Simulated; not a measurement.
Steps of a relaxation of `OC1=[C]([GaH2])B1Cl` with RKS PBE0-D4/def2-TZVP.

```sh
$ dft run in.yaml --threads 2 --pin off --events-out ev --progress --plain --max-ram 22528MiB --backend cuda --devices 0, --max-vram 18GiB
```

```yaml
crystal:
  periodic: [false, false, false]
  atoms:
    - {symbol: O, position_ang: [1.865660, 0.039660, -1.167510]}
    - {symbol: C, position_ang: [0.763260, 0.627920, -0.746000]}
    - {symbol: C, position_ang: [-0.320780, 0.344690, 0.065830]}
    - {symbol: Ga, position_ang: [-0.918080, -1.244040, 1.114180]}
    - {symbol: B, position_ang: [-0.243840, 1.705460, -0.585680]}
    - {symbol: Cl, position_ang: [-0.837470, 3.250950, -0.916440]}
    - {symbol: H, position_ang: [1.937310, -0.871580, -0.835820]}
    - {symbol: H, position_ang: [-0.546070, -2.703050, 0.598130]}
    - {symbol: H, position_ang: [-1.699990, -1.150010, 2.473310]}
basis:
  gaussian: {orbitals: def2-TZVP}
hamiltonian: {xc: pbe0, dispersion: d4}
relax: {f_tol: 0.005, max_steps: 150}
```

Positions (Å) and forces (eV/Å) along the path, 16 of 24 steps:

```xyz
9
step=1 energy=-69731.7745 eV
O     1.866    0.040   -1.168    0.160    0.009   -0.082
C     0.763    0.628   -0.746   -1.032    0.033    0.620
C    -0.321    0.345    0.066    0.471    0.147   -0.390
Ga   -0.918   -1.244    1.114    0.111    0.251   -0.211
B    -0.244    1.705   -0.586    0.893   -2.033    0.372
Cl   -0.837    3.251   -0.916   -0.437    0.891   -0.142
H     1.937   -0.872   -0.836   -0.194    0.266   -0.014
H    -0.546   -2.703    0.598    0.000    0.287   -0.046
H    -1.700   -1.150    2.473    0.028    0.150   -0.107
9
step=7 energy=-69731.8936 eV
O     1.969    0.127   -1.217    0.049    0.038   -0.030
C     0.829    0.599   -0.751   -0.030    0.012   -0.005
C    -0.203    0.220    0.055   -0.038    0.008    0.027
Ga   -0.952   -1.231    1.108    0.028   -0.026    0.014
B    -0.227    1.577   -0.543   -0.050    0.086   -0.015
Cl   -1.021    3.102   -0.769    0.060   -0.119    0.011
H     2.089   -0.785   -0.919    0.004   -0.028    0.016
H    -0.782   -2.708    0.598   -0.029    0.022   -0.010
H    -1.703   -0.901    2.438    0.006    0.006   -0.009
9
step=8 energy=-69731.8978 eV
O     1.988    0.148   -1.212    0.046   -0.010   -0.001
C     0.837    0.597   -0.752   -0.048    0.051    0.003
C    -0.192    0.204    0.052   -0.001   -0.002    0.019
Ga   -0.957   -1.232    1.109    0.008   -0.047    0.012
B    -0.233    1.560   -0.548   -0.013    0.044   -0.030
Cl   -1.045    3.071   -0.777    0.021   -0.052    0.003
H     2.130   -0.758   -0.906    0.001   -0.008   -0.001
H    -0.877   -2.704    0.567   -0.026    0.022   -0.003
H    -1.650   -0.887    2.466    0.012    0.002   -0.001
9
step=9 energy=-69731.9029 eV
O     2.014    0.177   -1.194    0.039   -0.054    0.017
C     0.846    0.598   -0.750   -0.044    0.071    0.022
C    -0.181    0.186    0.046    0.032   -0.012   -0.001
Ga   -0.962   -1.235    1.107   -0.051   -0.124    0.025
B    -0.243    1.540   -0.559    0.052   -0.039   -0.041
Cl   -1.078    3.032   -0.799   -0.036    0.033   -0.006
H     2.180   -0.724   -0.879   -0.019    0.032   -0.014
H    -1.017   -2.696    0.517   -0.014    0.120    0.045
H    -1.558   -0.879    2.511    0.041   -0.028   -0.046
9
step=10 energy=-69731.9036 eV
O     2.049    0.211   -1.167   -0.009   -0.087    0.041
C     0.860    0.601   -0.746   -0.032    0.075    0.050
C    -0.168    0.166    0.037    0.059   -0.010   -0.020
Ga   -0.967   -1.236    1.105   -0.164   -0.284    0.056
B    -0.255    1.517   -0.577    0.126   -0.127   -0.051
Cl   -1.122    2.985   -0.834   -0.067    0.075   -0.010
H     2.239   -0.682   -0.844   -0.052    0.091   -0.025
H    -1.201   -2.675    0.455    0.046    0.346    0.164
H    -1.435   -0.887    2.572    0.093   -0.079   -0.205
9
step=11 energy=-69731.9104 eV
O     2.045    0.206   -1.163    0.021   -0.059    0.015
C     0.859    0.603   -0.744   -0.053    0.075    0.040
C    -0.171    0.173    0.039    0.041   -0.028    0.015
Ga   -0.962   -1.236    1.106   -0.115   -0.134    0.003
B    -0.254    1.522   -0.580    0.100   -0.094   -0.048
Cl   -1.120    2.990   -0.845   -0.051    0.052   -0.005
H     2.228   -0.688   -0.840   -0.034    0.057   -0.012
H    -1.194   -2.659    0.460    0.027    0.151    0.062
H    -1.431   -0.910    2.567    0.064   -0.019   -0.070
9
step=12 energy=-69731.9185 eV
O     2.078    0.234   -1.124    0.027    0.055   -0.051
C     0.876    0.614   -0.729    0.239   -0.280    0.028
C    -0.151    0.152    0.039    0.011    0.256   -0.161
Ga   -0.978   -1.233    1.098   -0.005   -0.055    0.029
B    -0.255    1.496   -0.609   -0.254   -0.016    0.162
Cl   -1.178    2.929   -0.889   -0.003    0.022   -0.027
H     2.263   -0.657   -0.801   -0.012   -0.006    0.033
H    -1.372   -2.583    0.409   -0.022    0.017   -0.006
H    -1.284   -0.953    2.606    0.019    0.007   -0.008
9
step=14 energy=-69731.9175 eV rejected
O     2.115    0.260   -1.068   -0.085    0.028    0.008
C     0.893    0.619   -0.712   -0.015    0.073   -0.006
C    -0.151    0.148    0.023   -0.121    0.036   -0.061
Ga   -1.016   -1.218    1.080    0.198   -0.261    0.175
B    -0.274    1.476   -0.643    0.047   -0.033    0.019
Cl   -1.236    2.877   -0.974    0.063   -0.060    0.000
H     2.310   -0.617   -0.713    0.014   -0.010    0.017
H    -1.601   -2.493    0.354   -0.016    0.223    0.095
H    -1.039   -1.052    2.652   -0.085    0.005   -0.247
9
step=15 energy=-69731.9284 eV
O     2.107    0.267   -1.099    0.059   -0.084    0.072
C     0.892    0.611   -0.719   -0.080    0.161   -0.069
C    -0.142    0.131    0.023   -0.019   -0.076    0.079
Ga   -0.983   -1.239    1.092   -0.038   -0.044    0.009
B    -0.274    1.463   -0.625    0.018    0.051   -0.071
Cl   -1.224    2.870   -0.953   -0.001   -0.018    0.015
H     2.324   -0.596   -0.722    0.041   -0.007   -0.042
H    -1.602   -2.483    0.366    0.006    0.029    0.028
H    -1.099   -1.024    2.637    0.014   -0.013   -0.020
9
step=16 energy=-69731.9307 eV
O     2.124    0.276   -1.056   -0.041    0.061   -0.026
C     0.895    0.623   -0.714   -0.028   -0.034    0.043
C    -0.148    0.130    0.009    0.003    0.045   -0.041
Ga   -0.984   -1.240    1.082    0.009    0.015    0.005
B    -0.283    1.462   -0.649    0.157   -0.206    0.048
Cl   -1.241    2.853   -0.979   -0.104    0.154   -0.042
H     2.324   -0.596   -0.694    0.014   -0.021    0.017
H    -1.678   -2.443    0.365   -0.015   -0.012   -0.009
H    -1.008   -1.066    2.636    0.005   -0.002    0.006
9
step=19 energy=-69731.9329 eV
O     2.137    0.297   -1.036   -0.011   -0.009    0.004
C     0.900    0.623   -0.707    0.011   -0.003    0.014
C    -0.149    0.119    0.000   -0.006   -0.002   -0.002
Ga   -0.990   -1.243    1.080   -0.008   -0.011    0.011
B    -0.288    1.446   -0.663   -0.007    0.025   -0.020
Cl   -1.260    2.831   -1.019    0.012   -0.023    0.010
H     2.356   -0.566   -0.658    0.000    0.011   -0.005
H    -1.791   -2.383    0.366    0.009    0.013    0.006
H    -0.915   -1.124    2.638    0.002   -0.001   -0.018
9
step=20 energy=-69731.9330 eV
O     2.139    0.299   -1.030   -0.006    0.001   -0.005
C     0.900    0.624   -0.705    0.002   -0.005    0.015
C    -0.151    0.118   -0.002   -0.001    0.003   -0.005
Ga   -0.991   -1.244    1.078    0.010    0.003    0.005
B    -0.290    1.444   -0.667   -0.002    0.012   -0.012
Cl   -1.262    2.828   -1.025    0.007   -0.013    0.006
H     2.358   -0.563   -0.652   -0.003    0.003    0.001
H    -1.805   -2.373    0.366   -0.005   -0.003    0.000
H    -0.896   -1.133    2.636   -0.003   -0.001   -0.004
9
step=21 energy=-69731.9330 eV
O     2.139    0.300   -1.029   -0.001    0.004   -0.005
C     0.900    0.624   -0.704    0.001   -0.007    0.011
C    -0.151    0.118   -0.003    0.002    0.001   -0.004
Ga   -0.991   -1.244    1.078    0.001    0.004    0.000
B    -0.290    1.444   -0.668    0.000    0.004   -0.006
Cl   -1.263    2.827   -1.026    0.001   -0.002    0.002
H     2.359   -0.562   -0.650   -0.002   -0.001    0.001
H    -1.811   -2.370    0.367   -0.001   -0.002   -0.001
H    -0.893   -1.136    2.635    0.000   -0.001    0.001
9
step=22 energy=-69731.9330 eV
O     2.139    0.300   -1.029    0.001    0.003   -0.004
C     0.900    0.624   -0.704   -0.001   -0.005    0.007
C    -0.151    0.118   -0.003    0.001    0.001   -0.001
Ga   -0.991   -1.244    1.078    0.000    0.001   -0.001
B    -0.290    1.444   -0.668    0.001    0.000   -0.003
Cl   -1.263    2.826   -1.026   -0.001    0.001    0.001
H     2.359   -0.561   -0.649   -0.001   -0.001    0.001
H    -1.812   -2.370    0.367    0.000    0.000   -0.001
H    -0.892   -1.137    2.635    0.000    0.000    0.001
9
step=23 energy=-69731.9330 eV
O     2.139    0.300   -1.029   -0.005    0.001    0.001
C     0.900    0.624   -0.704    0.006   -0.001   -0.002
C    -0.151    0.118   -0.003    0.001    0.001   -0.001
Ga   -0.991   -1.244    1.078   -0.001   -0.001    0.001
B    -0.290    1.444   -0.668   -0.001    0.000    0.001
Cl   -1.263    2.826   -1.026    0.000    0.000    0.000
H     2.359   -0.562   -0.649    0.000    0.000    0.000
H    -1.812   -2.370    0.367    0.000    0.000    0.000
H    -0.892   -1.137    2.635    0.000    0.000    0.000
9
step=24 energy=-69731.9330 eV
O     2.139    0.300   -1.029    0.000    0.000    0.000
C     0.900    0.624   -0.704    0.001    0.000    0.000
C    -0.151    0.118   -0.003    0.000    0.000    0.000
Ga   -0.991   -1.244    1.078    0.000    0.000    0.000
B    -0.290    1.444   -0.668    0.000    0.000    0.000
Cl   -1.263    2.826   -1.026    0.000    0.000    0.000
H     2.359   -0.562   -0.649    0.000    0.000    0.000
H    -1.811   -2.370    0.367    0.000    0.000    0.000
H    -0.892   -1.137    2.635    0.000    0.000    0.000
```

Run time 94 s (2 threads of an AMD EPYC 7R13 on a shared host and a share of an NVIDIA H100 80 GB); peak host memory 0.94 GiB.
